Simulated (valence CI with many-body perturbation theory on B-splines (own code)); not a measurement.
Th41+: calculated level list

Computed by valence CI with perturbative core correlation (CI+MBPT): three valence electrons over a frozen Dirac-Fock core [Kr] 4d10, radial functions for each j: 7 s, 7 p, 7 d, 7 f, 4 g, 2 h, with the one-electron correlation potential Σ1 (screened to all orders), the two-electron term Σ2, the three-electron term Σ3, Breit, model QED; selected single and double excitations, second order for the rest, scaled by the run's own slope (own B-spline code, finite nucleus).

The last digits are not significant, and no measured levels were compared; by estimate large intervals hold to a few tenths of a per cent, small ones and those within an open d or f shell to about a per cent. Excitations out of the core, of the other parity, are not computed and may begin above about 234 eV (a cautious bound); beyond it only levels of the ground parity were kept, without lifetimes.

Levels 1 to 45 of 62, with energies above the lowest level, (4f5/2^3) J=9/2. "Leading %" is the weight of the configuration and term that name the level; weights of strongly mixed levels are sums over their largest components and can fall short. In the jj column 3d3/2^4 stands for four electrons in 3d with j = 3/2.

| No. | Configuration | Term | J | E (eV) | Leading % | g | Leading jj | Second component |
| --- | --- | --- | --- | --- | --- | --- | --- | --- |
| 1 | 4f³ | ⁴I° | 9/2 | 0.00 | 65 | 0.798 | 4f5/2^3 (96 %) | 29 % 4f³ ²H° |
| 2 | 4f³ | ²D° | 3/2 | 6.80 | 40 | 0.767 | 4f5/2^3 (95 %) | 39 % 4f³ ⁴F° |
| 3 | 4f³ | ⁴G° | 5/2 | 10.94 | 47 | 0.784 | 4f5/2^3 (91 %) | 29 % 4f³ ²F° |
| 4 | 4f³ | ⁴I° | 11/2 | 10.98 | 89 | 0.974 | 4f5/2^2 4f7/2 (98 %) | 10 % 4f³ ²H° |
| 5 | 4f³ | ²G° | 9/2 | 14.80 | 35 | 0.999 | 4f5/2^2 4f7/2 (95 %) | 26 % 4f³ ⁴I° |
| 6 | 4f³ | ⁴I° | 13/2 | 16.51 | 51 | 1.027 | 4f5/2^2 4f7/2 (84 %) | 42 % 4f³ ²K° |
| 7 | 4f³ | ⁴F° | 5/2 | 17.16 | 65 | 0.972 | 4f5/2^2 4f7/2 (97 %) | 18 % 4f³ ⁴G° |
| 8 | 4f³ | ⁴S° | 3/2 | 17.39 | 41 | 1.327 | 4f5/2^2 4f7/2 (97 %) | 29 % 4f³ ⁴F° |
| 9 | 4f³ | ²G° | 7/2 | 17.55 | 53 | 1.001 | 4f5/2^2 4f7/2 (98 %) | 28 % 4f³ ⁴F° |
| 10 | 4f³ | ²K° | 15/2 | 19.90 | 44 | 1.052 | 4f5/2^2 4f7/2 (86 %) | 32 % 4f³ ²L° |
| 11 | 4f³ | ⁴G° | 7/2 | 20.33 | 64 | 1.058 | 4f5/2^2 4f7/2 (94 %) | 22 % 4f³ ⁴F° |
| 12 | 4f³ | ⁴D° | 1/2 | 22.72 | 59 | 0.266 | 4f5/2^2 4f7/2 (98 %) | 41 % 4f³ ²P° |
| 13 | 4f³ | ⁴D° | 3/2 | 22.87 | 43 | 1.064 | 4f5/2^2 4f7/2 (91 %) | 34 % 4f³ ²D° |
| 14 | 4f³ | ²H° | 11/2 | 22.89 | 42 | 1.055 | 4f5/2^2 4f7/2 (91 %) | 38 % 4f³ ²I° |
| 15 | 4f³ | ⁴D° | 5/2 | 22.95 | 40 | 1.118 | 4f5/2^2 4f7/2 (95 %) | 34 % 4f³ ²D° |
| 16 | 4f³ | ²H° | 9/2 | 24.37 | 29 | 1.112 | 4f5/2^2 4f7/2 (71 %) | 26 % 4f³ ⁴G° |
| 17 | 4f³ | ⁴I° | 13/2 | 25.49 | 49 | 1.019 | 4f5/2 4f7/2^2 (85 %) | 47 % 4f³ ²K° |
| 18 | 4f³ | ²H° | 9/2 | 28.65 | 39 | 1.071 | 4f5/2 4f7/2^2 (92 %) | 28 % 4f³ ⁴G° |
| 19 | 4f³ | ⁴I° | 15/2 | 29.27 | 51 | 1.069 | 4f5/2 4f7/2^2 (72 %) | 48 % 4f³ ²L° |
| 20 | 4f³ | ⁴F° | 7/2 | 29.39 | 47 | 1.063 | 4f5/2 4f7/2^2 (97 %) | 42 % 4f³ ²G° |
| 21 | 4f³ | ²H° | 11/2 | 29.81 | 73 | 1.073 | 4f5/2 4f7/2^2 (87 %) | 10 % 4f³ ²I° |
| 22 | 4f³ | ⁴S° | 3/2 | 30.76 | 34 | 1.251 | 4f5/2 4f7/2^2 (94 %) | 33 % 4f³ ²D° |
| 23 | 4f³ | ²D° | 5/2 | 32.66 | 72 | 1.177 | 4f5/2 4f7/2^2 (96 %) | 18 % 4f³ ⁴F° |
| 24 | 4f³ | ²H° | 9/2 | 33.42 | 49 | 1.058 | 4f5/2 4f7/2^2 (85 %) | 29 % 4f³ ⁴G° |
| 25 | 4f³ | ⁴D° | 7/2 | 33.42 | 73 | 1.319 | 4f5/2^2 4f7/2 (51 %) | 15 % 4f³ ²F° |
| 26 | 4f³ | ⁴G° | 11/2 | 34.29 | 44 | 1.107 | 4f5/2 4f7/2^2 (94 %) | 35 % 4f³ ²I° |
| 27 | 4f³ | ²P° | 1/2 | 34.49 | 59 | 0.385 | 4f5/2 4f7/2^2 (98 %) | 41 % 4f³ ⁴D° |
| 28 | 4f³ | ²I° | 13/2 | 35.37 | 88 | 1.055 | 4f5/2 4f7/2^2 (98 %) | 11 % 4f³ ²K° |
| 29 | 4f³ | ²L° | 17/2 | 36.19 | 100 | 1.053 | 4f5/2 4f7/2^2 (100 %) |  |
| 30 | 4f³ | ²D° | 3/2 | 36.36 | 47 | 1.006 | 4f5/2 4f7/2^2 (95 %) | 37 % 4f³ ⁴D° |
| 31 | 4f³ | ²F° | 5/2 | 37.87 | 50 | 0.995 | 4f5/2 4f7/2^2 (97 %) | 31 % 4f³ ⁴D° |
| 32 | 4f³ | ²K° | 15/2 | 40.95 | 55 | 1.070 | 4f7/2^3 (85 %) | 25 % 4f³ ⁴I° |
| 33 | 4f³ | ²G° | 9/2 | 40.99 | 71 | 1.119 | 4f7/2^3 (49 %) | 13 % 4f³ ⁴F° |
| 34 | 4f³ | ²G° | 7/2 | 42.04 | 45 | 1.045 | 4f5/2 4f7/2^2 (53 %) | 42 % 4f³ ²F° |
| 35 | 4f³ | ²F° | 7/2 | 43.72 | 58 | 1.082 | 4f5/2 4f7/2^2 (84 %) | 30 % 4f³ ²G° |
| 36 | 4f³ | ²G° | 9/2 | 44.81 | 63 | 1.076 | 4f7/2^3 (49 %) | 26 % 4f³ ²H° |
| 37 | 4f³ | ²D° | 3/2 | 46.06 | 46 | 1.084 | 4f7/2^3 (96 %) | 36 % 4f³ ²P° |
| 38 | 4f³ | ²H° | 11/2 | 46.10 | 54 | 1.106 | 4f7/2^3 (91 %) | 28 % 4f³ ⁴G° |
| 39 | 4f³ | ²D° | 5/2 | 48.20 | 57 | 1.111 | 4f7/2^3 (61 %) | 26 % 4f³ ²F° |
| 40 | 4f³ | ²F° | 5/2 | 58.39 | 90 | 0.889 | 4f5/2 4f7/2^2 (63 %) | 6 % 4f³ ²D° |
| 41 | 4f³ | ²F° | 7/2 | 59.24 | 70 | 1.106 | 4f7/2^3 (80 %) | 20 % 4f³ ²G° |
| 42 | 4f²5p | ⁴I° | 9/2 | 432.82 | 57 | 0.818 | 4f5/2^2 5p1/2 (99 %) | 33 % 4f²5p ²H° |
| 43 | 4f²5p | ²G° | 7/2 | 434.63 | 41 | 0.849 | 4f5/2^2 5p1/2 (99 %) | 35 % 4f²5p ⁴H° |
| 44 | 4f²5p | ⁴G° | 5/2 | 437.20 | 52 | 0.743 | 4f5/2^2 5p1/2 (96 %) | 36 % 4f²5p ²F° |
| 45 | 4f²5p | ²D° | 3/2 | 438.16 | 44 | 0.789 | 4f5/2^2 5p1/2 (96 %) | 32 % 4f²5p ⁴F° |

The ionisation energy to 4f² ³H4 of the next ion comes out as 1897.5 eV (NIST: 1910 ± 100 eV (theoretical)). All 62 levels together are meant to be complete up to 233.75 eV.

The run behind this took 54 s on one thread of Intel Xeon at 2.3 GHz. The host was shared with other jobs, which can slow a run.
